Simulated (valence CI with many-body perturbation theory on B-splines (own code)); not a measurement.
# E1 line list for Cn80+

Computed by configuration interaction combined with many-body perturbation theory (CI+MBPT): four valence electrons over a frozen Dirac-Fock core [Ar] 3d10, a basis of 11 s, 11 p, 10 d, 8 f, 5 g, 2 h functions for each j, with the one-electron correlation potential Σ1 (screened to all orders), the two-electron term Σ2, the three-electron term Σ3, Breit, model QED; selected single and double excitations, second order for the rest, scaled by the run's own slope (own B-spline code, finite nucleus).

The last digits are not significant, and no measured levels were compared; by estimate large intervals hold to a few tenths of a per cent, small ones and those within an open d or f shell to about a per cent. Among the levels kept, up to 630 cm⁻¹ of a level comes from second order outside the variational space, and about a tenth of that is noise between levels of different J, which matters for small intervals. The start configuration was taken from a lighter ion of the sequence.

Lines 101 to 150 of 562 in falling wavelength, among levels below 25026 × 10³ cm⁻¹, chosen from the strongest by gf and those to the six lowest levels. Wavelengths and rates use the calculated energies. Electric multipoles are in the length gauge, E1 and E2 with the static RPA response of the core. Weak lines are less certain than strong ones. Lines between different terms over intervals too small for the method are left out, as are lines whose strength nearly cancels. The highest levels of a list are the least certain.

Levels are named by their leading jj configuration (3d3/2^4 stands for four electrons in 3d with j = 3/2), which in mixed levels can hold well under half, so a name can repeat and another be missing. Letters in brackets count levels of one name in rising energy.

| λ vac (nm) | Upper | Lower | A (s⁻¹) | S (a.u.) |
| --- | --- | --- | --- | --- |
| 3.452 | (4s 4p1/2 4p3/2 4f7/2) J=4 [d] | (4s 4p1/2 4p3/2 4d5/2) J=3 [d] | 1.08e+11 | 1.97e-02 |
| 3.438 | (4s^2 4d3/2 4f7/2) J=3 | (4s^2 4p3/2 4f5/2) J=2 [b] | 1.87e+11 | 2.62e-02 |
| 3.425 | (4s 4p1/2 4p3/2 4f7/2) J=4 [a] | (4s 4p1/2 4p3/2 4d5/2) J=3 [a] | 3.82e+11 | 6.82e-02 |
| 3.418 | (4s^2 4p3/2 4f7/2) J=2 | (4s^2 4p3/2 4d5/2) J=1 | 5.21e+11 | 5.13e-02 |
| 3.403 | (4s 4p1/2 4p3/2 4f7/2) J=2 [b] | (4s 4p1/2 4p3/2 4d5/2) J=1 [b] | 3.17e+11 | 3.08e-02 |
| 3.398 | (4s 4p1/2 4p3/2 4f7/2) J=4 [b] | (4s 4p1/2 4p3/2 4d5/2) J=4 [b] | 1.53e+11 | 2.67e-02 |
| 3.397 | (4s 4p1/2 4p3/2 4f7/2) J=2 [a] | (4s 4p1/2 4p3/2 4d5/2) J=1 [a] | 5.05e+11 | 4.88e-02 |
| 3.394 | (4s 4p1/2 4p3/2 4f7/2) J=5 [b] | (4s 4p1/2 4p3/2 4d5/2) J=4 [b] | 2.96e+11 | 6.29e-02 |
| 3.393 | (4s 4p1/2 4p3/2 4f7/2) J=2 [c] | (4s 4p1/2 4p3/2 4d5/2) J=1 [c] | 3.50e+11 | 3.38e-02 |
| 3.390 | (4s 4p1/2^2 4f7/2) J=3 | (4s 4p1/2^2 4d5/2) J=2 | 6.85e+11 | 9.22e-02 |
| 3.373 | (4s 4p1/2 4p3/2 4f7/2) J=3 [b] | (4s 4p1/2 4p3/2 4d5/2) J=2 [b] | 4.44e+11 | 5.89e-02 |
| 3.370 | (4s 4p1/2 4p3/2 4f7/2) J=3 [d] | (4s 4p1/2 4p3/2 4d5/2) J=2 [c] | 3.74e+11 | 4.95e-02 |
| 3.356 | (4s^2 4p1/2 4f7/2) J=4 | (4s^2 4p1/2 4d5/2) J=3 | 6.95e+11 | 1.17e-01 |
| 3.356 | (4s 4p1/2 4p3/2 4f7/2) J=4 [b] | (4s 4p1/2 4p3/2 4d5/2) J=3 [b] | 3.77e+11 | 6.33e-02 |
| 3.356 | (4s 4p1/2 4p3/2 4f7/2) J=3 [a] | (4s 4p1/2 4p3/2 4d5/2) J=2 [a] | 3.82e+11 | 4.99e-02 |
| 3.342 | (4s^2 4d3/2 4f7/2) J=2 | (4s^2 4d3/2 4d5/2) J=1 | 4.84e+11 | 4.46e-02 |
| 3.341 | (4s^2 4p1/2 4f7/2) J=3 | (4s^2 4p1/2 4d5/2) J=2 | 8.13e+11 | 1.05e-01 |
| 3.325 | (4s 4p1/2^2 4f7/2) J=4 | (4s 4p1/2^2 4d5/2) J=3 | 6.31e+11 | 1.03e-01 |
| 3.325 | (4s^2 4d3/2 4f7/2) J=3 | (4s^2 4p3/2 4f5/2) J=2 [a] | 3.29e+11 | 4.17e-02 |
| 3.314 | (4s 4p1/2 4p3/2 4f7/2) J=5 [c] | (4s 4p1/2 4p3/2 4d5/2) J=4 [c] | 4.28e+11 | 8.46e-02 |
| 3.314 | (4s^2 4p3/2 4f7/2) J=3 | (4s^2 4p3/2 4d5/2) J=2 | 7.01e+11 | 8.82e-02 |
| 3.313 | (4s 4p1/2 4p3/2 4f7/2) J=3 [b] | (4s 4p1/2 4p3/2 4d5/2) J=3 [b] | 2.48e+11 | 3.11e-02 |
| 3.306 | (4s 4p1/2 4p3/2 4f7/2) J=2 [b] | (4s 4p1/2 4p3/2 4d5/2) J=2 [b] | 3.80e+11 | 3.39e-02 |
| 3.297 | (4s 4p1/2 4p3/2 4f5/2) J=3 [d] | (4s 4p1/2 4p3/2 4d5/2) J=2 [a] | 2.18e+11 | 2.70e-02 |
| 3.293 | (4s 4p1/2 4p3/2 4f7/2) J=2 [c] | (4s 4p1/2 4p3/2 4d5/2) J=1 [b] | 1.60e+11 | 1.41e-02 |
| 3.285 | (4s 4p1/2 4p3/2 4f7/2) J=4 [c] | (4s 4p1/2 4p3/2 4d5/2) J=3 [c] | 2.04e+11 | 3.21e-02 |
| 3.284 | (4s^2 4d3/2 4f7/2) J=4 | (4s^2 4p3/2 4f5/2) J=3 [a] | 4.12e+11 | 6.48e-02 |
| 3.278 | (4s 4p1/2 4p3/2 4f7/2) J=3 [c] | (4s 4p1/2 4p3/2 4d5/2) J=3 [c] | 1.38e+11 | 1.67e-02 |
| 3.264 | (4s 4p1/2 4p3/2 4f7/2) J=4 [d] | (4s 4p1/2 4p3/2 4d5/2) J=3 [c] | 6.24e+11 | 9.64e-02 |
| 3.239 | (4s^2 4d3/2 4f7/2) J=5 | (4s^2 4d3/2 4d5/2) J=4 | 4.97e+11 | 9.17e-02 |
| 3.238 | (4s^2 4d3/2 4f7/2) J=3 | (4s^2 4p3/2 4f5/2) J=3 [a] | 1.20e+11 | 1.41e-02 |
| 3.237 | (4s 4p1/2 4p3/2 4f7/2) J=6 | (4s 4p1/2 4p3/2 4d5/2) J=5 | 7.17e+11 | 1.56e-01 |
| 3.228 | (4s^2 4p3/2 4f7/2) J=5 | (4s^2 4p3/2 4d5/2) J=4 | 9.40e+11 | 1.72e-01 |
| 3.225 | (4s 4p1/2 4p3/2 4f7/2) J=2 [a] | (4s 4p1/2 4p3/2 4d5/2) J=2 [a] | 2.23e+11 | 1.85e-02 |
| 3.224 | (4s 4p1/2 4p3/2 4f7/2) J=4 [c] | (4s 4p1/2 4p3/2 4d5/2) J=4 [b] | 1.02e+11 | 1.52e-02 |
| 3.223 | (4s 4p1/2 4p3/2 4f7/2) J=5 [a] | (4s 4p1/2 4p3/2 4d5/2) J=4 [a] | 8.54e+11 | 1.55e-01 |
| 3.222 | (4s 4p1/2 4p3/2 4f7/2) J=5 [c] | (4s 4p1/2 4p3/2 4d5/2) J=4 [b] | 3.21e+11 | 5.83e-02 |
| 3.207 | (4s^2 4p3/2 4f7/2) J=4 | (4s^2 4p3/2 4d5/2) J=4 | 1.98e+11 | 2.91e-02 |
| 3.197 | (4s 4p1/2 4p3/2 4f7/2) J=5 [b] | (4s 4p1/2 4p3/2 4d5/2) J=5 | 2.17e+11 | 3.86e-02 |
| 3.192 | (4s^2 4p3/2 4f7/2) J=2 | (4s^2 4p3/2 4d5/2) J=2 | 2.91e+11 | 2.34e-02 |
| 3.169 | (4s 4p1/2 4p3/2 4f7/2) J=4 [a] | (4s 4p1/2 4p3/2 4d5/2) J=4 [a] | 1.84e+11 | 2.60e-02 |
| 3.167 | (4s 4p1/2 4p3/2 4f7/2) J=4 [d] | (4s 4p1/2 4p3/2 4d5/2) J=3 [b] | 9.17e+10 | 1.29e-02 |
| 3.124 | (4s 4p1/2^2 4d5/2) J=3 | (4s^2 4p1/2 4d3/2) J=2 | 6.92e+08 | 7.29e-05 |
| 3.014 | (4s 4p1/2^2 4d5/2) J=2 | (4s^2 4p1/2 4d3/2) J=2 | 1.91e+09 | 1.29e-04 |
| 2.781 | (4s 4p1/2 4d5/2^2) J=2 [a] | (4s 4p1/2 4p3/2 4d5/2) J=1 [c] | 2.03e+11 | 1.08e-02 |
| 2.745 | (4s 4p1/2 4p3/2 4d5/2) J=1 [a] | (4s 4p1/2 4p3/2^2) J=1 [b] | 3.63e+11 | 1.11e-02 |
| 2.730 | (4s 4p1/2 4d5/2^2) J=4 [a] | (4s 4p1/2 4p3/2 4d5/2) J=3 [c] | 5.30e+11 | 4.79e-02 |
| 2.714 | (4s 4p1/2 4d5/2^2) J=3 [a] | (4s 4p1/2 4p3/2 4d5/2) J=2 [c] | 8.04e+11 | 5.55e-02 |
| 2.713 | (4s 4p1/2 4d5/2^2) J=2 [a] | (4s 4p1/2 4p3/2 4d5/2) J=1 [b] | 3.91e+11 | 1.93e-02 |
| 2.712 | (4s 4p1/2 4d3/2 4d5/2) J=3 [b] | (4s 4p1/2 4p3/2 4d3/2) J=3 [c] | 4.06e+11 | 2.80e-02 |

Time and hardware: the run behind this took 2.4 min on one thread of Arm Neoverse V2. The host was shared with other jobs.
